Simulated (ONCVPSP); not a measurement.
Logarithmic derivatives: Pa, ONCV

* Element: Pa (Z = 91)
* Generator: ONCVPSP 4.0.1
* Type: optimised norm-conserving Vanderbilt (ONCV)
* Functional: PBE
* Relativity: scalar-relativistic
* Frozen core: [Xe] 4f14 5d10
* Valence charge: 13
* Reference configuration: 5f2 6s2 6p6 (charge +3)
* Partial waves: 6s: rc 1.70 bohr, ncon 4, nbas 7, qcut 3.4 1/bohr, 3 projectors, debl 3 Ha; 6p: rc 2.60 bohr, ncon 4, nbas 7, qcut 6.2 1/bohr, 3 projectors, debl 2.8 Ha; d scattering state at 0.1 Ha: rc 2.45 bohr, ncon 3, nbas 6, qcut 4.3 1/bohr, 2 projectors, debl 0.7 Ha; 5f: rc 2.10 bohr, ncon 4, nbas 9, qcut 6.8 1/bohr, 3 projectors, debl 1 Ha
* Local potential: polynomial inside 1.20 bohr (lpopt 3, dvloc0 6 Ha)
* Core correction: Teter function fitted to the true core (icmod 2), fcfact 0.65

In the p channel the program set the typed energies aside and used -1.626, 0.050, 2.850 Ha. In the d channel the program set the typed energies aside and used 0.050, 0.750 Ha.

The phase is arctan(r·R′/R) of the radial function R(r), unwrapped; energies in Ha, scanned from -4 to 5 Ha. A pole is an energy at which the radial function vanishes at the test radius. The pseudo phase is shifted by a multiple of π to meet the all-electron one at the reference energy, and phase errors are pseudo minus all-electron; the curves can meet again beyond the range given. Levels narrower than the energy grid can be missing from the lists of poles.

For each channel, where are the poles, and over which energies does the pseudopotential scatter like the atom?

```csv
channel,radius (bohr),reference energy (Ha),"poles, all-electron","poles, pseudo",unbroken range about the reference energy with phases within 0.05 rad,phase error 1 Ha above the reference energy (rad)
s,1.73,-2.50,-0.61,-0.61,the whole range,-0.000
p,2.64,-1.63,"-1.32, 2.70","-1.32, 2.70",the whole range,-0.000
d,2.49,0.05,0.33,"0.33, 3.94",below 2.1,-0.000
f,2.13,-0.89,"-0.53, 4.01","-0.53, 3.73",below 4.0,+0.000
```

Phases in the p channel:

```
E (Ha)  all-electron  pseudo
 -3.98         1.367   1.367
 -3.74         1.353   1.353
 -3.50         1.336   1.336
 -3.26         1.314   1.314
 -3.02         1.284   1.284
 -2.78         1.241   1.241
 -2.54         1.170   1.170
 -2.30         1.029   1.029
 -2.06         0.604   0.604
 -1.82        -0.746  -0.746
 -1.58        -1.371  -1.371
 -1.34        -1.561  -1.561
 -1.10        -1.663  -1.663
 -0.86        -1.744  -1.744
 -0.62        -1.830  -1.830
 -0.38        -1.945  -1.945
 -0.14        -2.143  -2.143
  0.10        -2.573  -2.573
  0.34        -3.414  -3.414
  0.58        -4.042  -4.042
  0.82        -4.312  -4.312
  1.06        -4.446  -4.446
  1.30        -4.525  -4.525
  1.54        -4.578  -4.578
  1.78        -4.617  -4.617
  2.02        -4.647  -4.647
  2.26        -4.673  -4.673
  2.50        -4.695  -4.695
  2.74        -4.715  -4.715
  2.98        -4.735  -4.735
  3.22        -4.755  -4.755
  3.46        -4.776  -4.776
  3.70        -4.800  -4.800
  3.94        -4.829  -4.829
  4.18        -4.866  -4.867
  4.42        -4.919  -4.921
  4.66        -5.005  -5.010
  4.90        -5.174  -5.192
```

The ONCVPSP run behind this took 7.7 s of wall time on one thread (processor not recorded).
